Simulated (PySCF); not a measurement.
Positional isomers: quinoline boryl. All species are isolated molecules in the gas phase. One relaxed conformer stands for each flexible species; it need not be the lowest. Strings in code marks are SMILES.

The LUMO from two functionals at the same geometries (B3LYP-D3(BJ)/def2-SVP), both in PySCF: PBE-D3(BJ)/def2-TZVP and B3LYP-D3(BJ)/def2-TZVP. B3LYP has the VWN-RPA correlation part, as in Gaussian. 

```tsv
species	PBE-D3(BJ)/def2-TZVP (eV)	B3LYP-D3(BJ)/def2-TZVP (eV)
`Bc1ccc2ccccc2n1`	-3.36	-2.68
`Bc1ccc2cccnc2c1`	-3.25	-2.58
`Bc1ccc2ncccc2c1`	-3.25	-2.57
`c1c2ncc(B)cc2ccc1`	-3.30	-2.63
```

Over these rows, drawn at random from the members with no instability flagged (it was tested for open shells, ions and some series alone), PBE minus B3LYP-D3(BJ): mean -0.67 eV, from -0.68 eV to -0.67 eV.
